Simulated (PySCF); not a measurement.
C3H9O4Si, charge -1, singlet, geometry from GFN2-xTB (a state made from the parent by changing its charge) (in this run its highest filled SCF level lies above zero, so its values depend strongly on the basis, on diffuse functions most of all); DF-PBE/cc-pVDZ in PySCF.

The PySCF input:
```python
from pyscf import gto, scf, dft

mol = gto.M(
    atom='''
C    -0.28071699    2.27170060    0.27449872
O    -0.09760462    1.29720754   -0.68989778
Si    0.05791588   -0.33604541   -0.25867133
O     0.25046970   -1.21306027   -1.50309401
O    -1.24524834   -0.63426799    0.75526877
C    -2.44777024   -0.79704826    0.10866932
O     1.23254140   -0.35197576    0.93919993
C     2.52287744   -0.23933130    0.47770883
H    -0.36587870    3.24610308   -0.22545273
H    -1.19256683    2.09516575    0.86064947
H     0.56230897    2.30876910    0.97763746
H    -2.76528905    0.13096642   -0.38754502
H    -2.37671790   -1.56670478   -0.66713248
H    -3.21346606   -1.08705624    0.83898582
H     3.21836406   -0.36828278    1.31641569
H     2.70036910    0.74363719    0.01873827
H     2.73444798   -0.99311638   -0.28797457
''',
    basis='cc-pvdz',
    charge=-1,
    verbose=4,
)

mf = dft.UKS(mol)
mf.xc = 'pbe'
mf = mf.density_fit(auxbasis='def2-universal-jkfit')
mf.kernel()
mf.analyze()
```

What the program printed (banner, timings and long lists left out):

```
PySCF version 2.14.0

[INPUT] verbose = 4
[INPUT] num. atoms = 17
[INPUT] num. electrons = 74
[INPUT] charge = -1
[INPUT] spin (= nelec alpha-beta = 2S) = 0
[INPUT] symmetry False subgroup None
[INPUT] Mole.unit = angstrom
[INPUT] Symbol           X                Y                Z      unit          X                Y                Z       unit  Magmom
[...]
nuclear repulsion = 524.818173969679
number of shells = 67
number of NR pGTOs = 286
number of NR cGTOs = 161
basis = cc-pvdz
ecp = {}

******** <class 'pyscf.df.df_jk.DFUKS'> ********
method = DFUKS
initial guess = minao
damping factor = 0
level_shift factor = 0
DIIS = <class 'pyscf.scf.diis.CDIIS'>
diis_start_cycle = 1
diis_space = 8
diis_damp = 0
SCF conv_tol = 1e-09
SCF conv_tol_grad = None
SCF max_cycles = 50
direct_scf = False
number electrons alpha = 37  beta = 37
XC library pyscf.dft.libxc version 7.1.2
    S. Lehtola, C. Steigemann, M. J. T. Oliveira, and M. A. L. Marques,  SoftwareX 7, 1–5 (2018)
XC functionals = pbe
    J. P. Perdew, K. Burke, and M. Ernzerhof,  Phys. Rev. Lett. 77, 3865 (1996)
    J. P. Perdew, K. Burke, and M. Ernzerhof,  Phys. Rev. Lett. 78, 1396 (1997)
    J. P. Perdew, K. Burke, and M. Ernzerhof,  Phys. Rev. Lett. 77, 3865 (1996)
    J. P. Perdew, K. Burke, and M. Ernzerhof,  Phys. Rev. Lett. 78, 1396 (1997)
radial grids:
    Treutler-Ahlrichs [JCP 102, 346 (1995); DOI:10.1063/1.469408] (M4) radial grids

becke partition: Becke, JCP 88, 2547 (1988); DOI:10.1063/1.454033
pruning grids: <function nwchem_prune>
grids dens level: 3
symmetrized grids: False
atomic radii adjust function: <function treutler_atomic_radii_adjust>
small_rho_cutoff = 0
Set gradient conv threshold to 3.16228e-05
tot grids = 206136
init E= -710.126803704813
cycle= 1 E= -708.984758482529  delta_E= 1.14  |g|= 1.27  |ddm|=  2.7
cycle= 2 E= -698.179986777462  delta_E= 10.8  |g|= 3.33  |ddm|= 18.7
cycle= 3 E= -708.941726048799  delta_E= -10.8  |g|= 1.21  |ddm|= 18.6
cycle= 4 E= -709.59738237014  delta_E= -0.656  |g|= 0.258  |ddm|= 0.895
cycle= 5 E= -709.609807104165  delta_E= -0.0124  |g|= 0.297  |ddm|= 0.433
cycle= 6 E= -709.644159542882  delta_E= -0.0344  |g|= 0.0504  |ddm|= 0.278
cycle= 7 E= -709.645280680551  delta_E= -0.00112  |g|= 0.0113  |ddm|= 0.0586
cycle= 8 E= -709.645317622417  delta_E= -3.69e-05  |g|= 0.00747  |ddm|= 0.0173
cycle= 9 E= -709.645339985482  delta_E= -2.24e-05  |g|= 0.00124  |ddm|= 0.00693
cycle= 10 E= -709.645340444957  delta_E= -4.59e-07  |g|= 0.000648  |ddm|= 0.00118
[...]
converged SCF energy = -709.64534063632  <S^2> = 8.31335e-13  2S+1 = 1
Total Energy =                        -709.645340636319588
[...]
spin_pop of  14 H 2py       0.00000
spin_pop of  14 H 2pz       0.00000
spin_pop of  15 H 1s       -0.00000
spin_pop of  15 H 2s        0.00000
spin_pop of  15 H 2px      -0.00000
spin_pop of  15 H 2py       0.00000
spin_pop of  15 H 2pz       0.00000
spin_pop of  16 H 1s       -0.00000
spin_pop of  16 H 2s        0.00000
spin_pop of  16 H 2px      -0.00000
spin_pop of  16 H 2py       0.00000
spin_pop of  16 H 2pz       0.00000
 ** Mulliken Spin Density (per atom)  **
spin density of  0 C =      0.00000
spin density of  1 O =     -0.00000
spin density of  2 Si =      0.00000
spin density of  3 O =     -0.00000
spin density of  4 O =     -0.00000
spin density of  5 C =      0.00000
spin density of  6 O =     -0.00000
spin density of  7 C =      0.00000
spin density of  8 H =     -0.00000
spin density of  9 H =     -0.00000
spin density of  10 H =     -0.00000
spin density of  11 H =     -0.00000
spin density of  12 H =     -0.00000
spin density of  13 H =     -0.00000
spin density of  14 H =     -0.00000
spin density of  15 H =     -0.00000
spin density of  16 H =     -0.00000
 ** Mulliken pop alpha/beta on meta-lowdin orthogonal AOs **
 ** Mulliken pop       alpha | beta **
In total            37.00000 | 37.00000
 ** Mulliken atomic charges   ( Nelec_alpha | Nelec_beta ) **
charge of  0C =     -0.08014  (     3.04007      3.04007 )
charge of  1O =     -0.60191  (     4.30095      4.30095 )
charge of  2Si =      1.30101  (     6.34950      6.34950 )
charge of  3O =     -0.87401  (     4.43701      4.43701 )
charge of  4O =     -0.60041  (     4.30020      4.30020 )
charge of  5C =     -0.08283  (     3.04141      3.04141 )
charge of  6O =     -0.60043  (     4.30022      4.30022 )
charge of  7C =     -0.08280  (     3.04140      3.04140 )
charge of  8H =      0.06745  (     0.46628      0.46628 )
charge of  9H =      0.06621  (     0.46689      0.46689 )
charge of  10H =      0.06596  (     0.46702      0.46702 )
charge of  11H =      0.06326  (     0.46837      0.46837 )
charge of  12H =      0.08047  (     0.45977      0.45977 )
charge of  13H =      0.06721  (     0.46639      0.46639 )
charge of  14H =      0.06719  (     0.46640      0.46640 )
charge of  15H =      0.06315  (     0.46842      0.46842 )
charge of  16H =      0.08062  (     0.45969      0.45969 )

WARN: System has nonzero charge -1; the dipole moment is origin-dependent.
Location of origin: [0. 0. 0.]

Dipole moment(X, Y, Z, Debye): -0.49719,  2.67644,  2.57266
```
